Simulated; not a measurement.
Reaction (cleavage of the Ge–Al bond): `[GeH3][Al]1[CH2][SiH2]1` + `NCS` → `SC[NH][GeH3]` + `[CH2]1[AlH][SiH2]1`

Computed with an electronic-structure code on PBE0-D4/def2-TZVP structures; ΔE is electronic, products minus reactants. CBS: MP2 limit from def2 TZ/QZ plus the TZ coupled-cluster correction, frozen cores. DFT in def2-TZVPP. For Ge outer-core shells are correlated without core-valence functions, which leaves a few kJ/mol of doubt a bond. Scalar relativity is left out up to krypton. Each species was taken in one conformer, which may not be the lowest.

`[GeH3][Al]1[CH2][SiH2]1`:

Cartesian coordinates in Å:
```
Ge -2.577 0.551 0.222
Al -0.204 -0.126 0.110
C 1.525 0.407 -0.641
Si 1.863 -1.177 0.384
H -2.963 0.871 1.679
H -2.885 1.794 -0.631
H -3.494 -0.591 -0.254
H 1.549 0.205 -1.719
H 2.096 1.312 -0.437
H 2.452 -2.339 -0.337
H 2.639 -0.908 1.625
```

`NCS`:

```xyz
8

N     0.691   -0.859    0.286
C    -0.101    0.066   -0.491
S    -1.742    0.350    0.220
H     1.571   -1.049   -0.180
H     0.899   -0.477    1.200
H    -0.296   -0.377   -1.470
H     0.352    1.050   -0.663
H    -1.373    1.296    1.097
```

`SC[NH][GeH3]`:

Z-matrix (Å, degrees):
```
C
N 1 1.427
S 1 1.843 2 117.8
H 1 1.093 2 110.7 3 -117.8
H 1 1.091 2 109.8 3 124.0
Ge 2 1.844 1 119.9 3 -76.7
H 2 1.011 1 111.8 3 60.1
H 3 1.343 1 96.9 2 69.4
H 6 1.536 2 106.0 1 -55.7
H 6 1.546 2 113.7 1 64.0
H 6 1.533 2 106.5 1 -175.1
```

`[CH2]1[AlH][SiH2]1`:

```xyz
8

C     0.055   -0.878    0.258
Al   -1.456    0.246   -0.252
Si    0.789    0.852   -0.154
H     0.040   -1.052    1.342
H     0.452   -1.764   -0.236
H    -3.024    0.209   -0.455
H     1.574    0.853   -1.419
H     1.570    1.534    0.914
```

CCSD(T)/CBS gives +0.31 eV.

**Question.** Another level gave +0.28 eV. Which?
A. PBE0/def2-TZVPP
B. r2SCAN-D4/def2-TZVPP
C. CCSD(T)/def2-TZVPP
D. SCS-MP2/def2-TZVPP

**Answer.** C. CCSD(T)/def2-TZVPP 0.28, r2SCAN-D4 0.34, PBE0 0.43, SCS-MP2/def2-TZVPP 0.20 eV.

Largest T1 diagnostic among the species: 0.013.

The D4 term adds −0.07 eV with B3LYP and −0.04 eV with PBE0; it sums over pairs of atoms, weighted by their polarisabilities, and B3LYP, whose exchange is more repulsive, gets the larger term.

B3LYP here is the variant with VWN-RPA as its local correlation; programs differ in this.

CCSD(T)/CBS has its own doubt, a few kJ/mol and more with outer-core shells, so smaller differences from it don't rank the levels.

Wall-clock times of runs on species here (8 to 11 atoms): PBE0-D4/def2-TZVPP single point (4 runs), 1.8 to 4.5 s each on 2 to 4 threads; r2SCAN-D4/def2-TZVPP single point (4 runs), 3.3 to 6 s each on 2 to 4 threads; PBE0-D4/def2-TZVP relaxation (4 runs), 16 to 66 s each on 2 to 4 threads; PBE0-D4/def2-TZVP vibrational analysis (2 runs), 53 to 74 s each on 2 threads; CCSD(T)/def2-TZVPP single point (4 runs), 21 s to 3 min each on 2 to 4 threads. They ran on Arm Neoverse V1 or Arm Neoverse V2. The hosts were shared with other jobs. The program was a development build.
